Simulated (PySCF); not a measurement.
**¹⁹F chemical shifts**

Level of theory: GFN2-xTB structure, shielding tensors at PBE0/pcSseg-1 (GIAO), in PySCF 2.14 (no solvent, one conformer, non-relativistic Hamiltonian, averaged over atoms made equivalent by symmetry, fast rotation or ring inversion).

Shieldings were converted by a linear fit to measured shifts: ¹⁹F: δ = 146.13 − 0.903σ +14.6 on sp3 carbon (rms 6.0 ppm, 223 shifts, 7.0 ppm with the 5 outliers that the fit left out vs CFCl3, solution or neat liquid). Occasional misses reach two or three times the rms, and more in compound classes unlike the fitted ones.

Problem. Give the ¹⁹F shifts of `Oc1ccc(C(F)=C(F)F)c(Cl)c1`.

Solution. 
| compound | environment | δ (ppm) |
| --- | --- | --- |
| [OH:1][c:2]1[cH:3][cH:4][c:5]([C:6]([F:7])=[C:8]([F:9])[F:10])[c:11]([Cl:12])[cH:13]1 | F9: vinylic fluorine | -98.6 |
| [OH:1][c:2]1[cH:3][cH:4][c:5]([C:6]([F:7])=[C:8]([F:9])[F:10])[c:11]([Cl:12])[cH:13]1 | F10: vinylic fluorine | -103.6 |
| [OH:1][c:2]1[cH:3][cH:4][c:5]([C:6]([F:7])=[C:8]([F:9])[F:10])[c:11]([Cl:12])[cH:13]1 | F7: vinylic fluorine | -173.7 |

Problem. Order these by ¹⁹F shift, lowest first.
A. N[SiH2][C@@H]1[SiH2]CC[C@H]1F
B. N#C[C@H](C#CCF)CCl
C. C[C@@H]1CS[C@H](F)C1
D. CC/C(=C/F)SC
E. CCCS[SiH2]C(F)(F)F
F. N#Cc1cpc(F)pc1

Solution. B (-219.7 ppm, fluorine on an sp3 carbon), A (-163.6 ppm, fluorine on an sp3 carbon), D (-147.1 ppm, vinylic fluorine), C (-136.4 ppm, fluorine on an sp3 carbon), E (-56.3 ppm, fluorine of a CF3 group), F (-34.8 ppm, aryl fluorine).

Time and hardware: 7 timed runs behind this (PBE0/pcSseg-1 NMR shielding; inputs of 11 to 20 atoms) took 21 s to 2.1 min of wall time each (median 65 s), on one thread of various Arm Neoverse and Intel Xeon processors (where recorded). Some hosts were shared with other jobs, which can slow a run.
